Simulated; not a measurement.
The program was given this input:
Input:
```yaml
crystal:
  periodic: [false, false, false]
  atoms:
    - {symbol: C, position_ang: [-0.00000000, -0.00000000, -0.59337256]}
    - {symbol: N, position_ang: [0.00000000, 0.00000000, 0.50860505]}
basis:
  gaussian:
    orbitals: 6-31G
hamiltonian:
  xc: r2scan
total_charge: 1
```

### Question
What is the computed total energy of CN⁺ in its closed-shell singlet state, at this fixed geometry (R2SCAN/6-31G)? The triplet, which can lie close in energy, was not run.

### Answer
-92.057223 Ha

### Question
What number of basis functions does R2SCAN/6-31G give?

### Answer
18
